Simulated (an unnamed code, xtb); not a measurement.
C4H3FN2: 6 structures ranked

6 gas-phase structures of C4H3FN2, from a drawn sample of its isomers (lower ones may exist). Each was relaxed with GFN2-xTB:

A. `Fc1cccnn1`, a singlet
B. `Fc1ncccn1`, a singlet
C. `Fc1cnccn1`, a singlet
D. `Fc1ccnnc1`, a singlet
E. `Fc1cncnc1`, a singlet
F. `Fc1ccncn1`, a singlet

Estimate their order in r2SCAN-D4/def2-SVP energy at these geometries, lowest first.

Calculated order at r2SCAN-D4/def2-SVP: B (0.000), F (0.079), C (0.338), E (0.494), A (1.236), D (1.436) eV.

Energies above the lowest of each column, in eV; the last columns are at B3LYP-D3(BJ)/def2-SVP geometries and were run for some of them only (a dash: not run or not comparable):

```tsv
structure	GFN2-xTB	HF/STO-3G	r2SCAN-D4/def2-SVP	B3LYP-D3(BJ)/def2-SVP	CCSD(T)/def2-SVP + ΔMP2/def2-TZVPP
B	0.000	0.000	0.000	0.000	0.000
F	0.060	0.057	0.079	0.065	0.044
C	0.332	0.223	0.338	0.305	0.322
E	0.250	0.276	0.494	0.441	0.422
A	0.955	0.876	1.236	–	–
D	1.015	0.978	1.436	–	–
```

Every level run on B puts it lowest or level with the lowest. Frequencies (GFN2-xTB) were run for B, C, E, F alone. ΔMP2 is the change of the MP2 energy from the smaller to the larger basis.

Over these structures GFN2-xTB departs from r2SCAN-D4/def2-SVP by 0.154 eV on average once a common shift is removed. The r2SCAN-D4/def2-SVP energy: about 1.8 s on a shared host (unnamed code).

Hardware for the timed run behind this: 2 threads of Intel Xeon. The machine was shared, and the unnamed code was a development build.
